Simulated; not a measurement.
Results of a calculation; reference values are marked as such.
All-electron atom: Cf+ in [Rn] 5f9 6d1 7s1 (not the ground configuration).

Level of theory: Dirac Kohn-Sham, PBE, spin-unpolarised, spherical densities, point nucleus; open shells fill j = l - 1/2 first (a radial shooting solver on a logarithmic mesh with Libxc functionals).

Energy parts (eV):
part                       energy
total                  -900938.46
kinetic                1150946.73
electron-nucleus      -2368997.17
Hartree                 331790.33
exchange-correlation    -14678.34

Orbitals (lengths in bohr, moments of r in powers of bohr):
\begin{tabular}{lrrrrr}
orbital & occ. & eigenvalue (eV) & <r^2> & <r> & small-component weight \\ \hline
1s1/2 & 2 & -135464.5 & 0.0002170 & 0.01237 & 1.49e-01 \\
2s1/2 & 2 & -25932.11 & 0.003165 & 0.05106 & 3.55e-02 \\
2p1/2 & 2 & -25041.64 & 0.002151 & 0.04099 & 3.56e-02 \\
2p3/2 & 4 & -19768.34 & 0.003310 & 0.05209 & 2.92e-02 \\
3s1/2 & 2 & -6682.827 & 0.02055 & 0.1334 & 1.23e-02 \\
3p1/2 & 2 & -6280.661 & 0.01835 & 0.1249 & 1.22e-02 \\
3p3/2 & 4 & -5045.304 & 0.02440 & 0.1448 & 1.03e-02 \\
3d3/2 & 4 & -4430.118 & 0.01816 & 0.1244 & 1.02e-02 \\
3d5/2 & 6 & -4189.556 & 0.01975 & 0.1301 & 9.79e-03 \\
4s1/2 & 2 & -1771.404 & 0.09405 & 0.2884 & 4.56e-03 \\
4p1/2 & 2 & -1587.377 & 0.09314 & 0.2858 & 4.45e-03 \\
4p3/2 & 4 & -1255.123 & 0.1192 & 0.3240 & 3.73e-03 \\
4d3/2 & 4 & -969.1080 & 0.1167 & 0.3182 & 3.52e-03 \\
4d5/2 & 6 & -909.5856 & 0.1247 & 0.3293 & 3.35e-03 \\
4f5/2 & 6 & -532.8220 & 0.1142 & 0.3132 & 3.01e-03 \\
4f7/2 & 8 & -516.5098 & 0.1179 & 0.3185 & 2.94e-03 \\
5s1/2 & 2 & -411.6660 & 0.3886 & 0.5894 & 1.56e-03 \\
5p1/2 & 2 & -337.0300 & 0.4164 & 0.6088 & 1.45e-03 \\
5p3/2 & 4 & -252.5855 & 0.5333 & 0.6892 & 1.19e-03 \\
5d3/2 & 4 & -144.4555 & 0.6506 & 0.7569 & 9.75e-04 \\
5d5/2 & 6 & -131.8962 & 0.6990 & 0.7845 & 9.17e-04 \\
6s1/2 & 2 & -65.9493 & 1.871 & 1.294 & 3.82e-04 \\
6p1/2 & 2 & -43.7677 & 2.336 & 1.441 & 3.06e-04 \\
6p3/2 & 4 & -30.2744 & 3.271 & 1.703 & 2.17e-04 \\
5f5/2 & 6 & -15.1879 & 1.571 & 1.132 & 4.79e-04 \\
5f7/2 & 3 & -13.4837 & 1.690 & 1.170 & 4.55e-04 \\
7s1/2 & 1 & -10.0918 & 13.44 & 3.461 & 5.02e-05 \\
6d3/2 & 1 & -8.0444 & 8.666 & 2.710 & 8.15e-05 \\
6d5/2 & 0 & -7.3179 & 9.868 & 2.891 & 7.06e-05 \\
\end{tabular}

The highest occupied level is 6d3/2 at -8.044 eV. Summed over all electrons, <r^2> = 72.73 bohr^2, which gives a Langevin (diamagnetic) susceptibility term of -57.6 x 10^-6 cm^3/mol. The density falls to 0.001 e/bohr^3 at r = 4.56 bohr.

Timing: the calculation behind this needed 0.24 s of wall time on one thread (processor not recorded).
